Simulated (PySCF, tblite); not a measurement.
Isomers of [C7H10O]+ (charge +1 and doublet state), one GFN2-xTB conformer each. Single-point energies are computed at B3LYP/pcH-1 (PySCF, gas phase, no added dispersion term), electronic only. GFN2-xTB treats the open shell by occupation alone, and not every SCF solution was tested for stability.

| SMILES | GFN2-xTB relative energy (kJ/mol) |
| --- | --- |
| [CH2+][C]1CCC=COC1 | 116.9 |
| CO[C+]1[CH]C=C(C)C1 | 0.0 |
| [CH2+][CH][C@@]1(C)C[C@@H]1C=O | 213.8 |

Conformers: `[CH2+:1][C:2]1[CH2:3][CH2:4][CH:5]=[CH:6][O:7][CH2:8]1` (charge +1 and doublet state) with H–C1–C2–C3 177° and -5°, C1–C2–C3–C4 -164°, C2–C3–C4–C5 -63°, C3–C4–C5–C6 38°, C5–C6–O7–C8 8°; `[CH3:1][O:2][C+:3]1[CH:4][CH:5]=[C:6]([CH3:7])[CH2:8]1` (charge +1 and doublet state) with C1–O2–C3–C4 180°; `[CH2+:1][CH:2][C@@:3]1([CH3:4])[CH2:5][C@@H:6]1[CH:7]=[O:8]` (charge +1 and doublet state) with H–C1–C2–C3 -3° and 175°, C1–C2–C3–C4 -172°, C5–C6–C7–O8 -50°.

What does B3LYP/pcH-1 give for the same structures?

| SMILES | B3LYP/pcH-1 E (Eh) | B3LYP/pcH-1 (kJ/mol) | GFN2-xTB (kJ/mol) | point group |
| --- | --- | --- | --- | --- |
| CO[C+]1[CH]C=C(C)C1 | -347.71277 | 0.0 | 0.0 | – |
| [CH2+][C]1CCC=COC1 | -347.65929 | 140.4 | 116.9 | C1 |
| [CH2+][CH][C@@]1(C)C[C@@H]1C=O | -347.63506 | 204.0 | 213.8 | C1 |

Both levels put the same isomer lowest; measured from each level's own lowest isomer, the values differ by up to 23.5 kJ/mol ([CH2+][C]1CCC=COC1: 116.9 against 140.4). As drawn, the highest has a three-membered ring and a quaternary carbon, which the lowest lacks.

What happens when harmonic zero-point energies from GFN2-xTB frequencies are added?

```
                        SMILES  ZPE (kJ/mol)  electronic (kJ/mol)  with ZPE (kJ/mol)
           CO[C+]1[CH]C=C(C)C1         387.8                  0.0                0.0
            [CH2+][C]1CCC=COC1         389.8                140.4              142.4
[CH2+][CH][C@@]1(C)C[C@@H]1C=O         381.7                204.0              197.9
```

The zero-point energies span 8.1 kJ/mol. The order is unchanged.

Wall time of the runs with 18 atoms in the input: PySCF (3 runs), 92 s to 1.7 min each. They ran on one thread of Arm Neoverse V2. The hosts were shared with other jobs, which can slow a run.
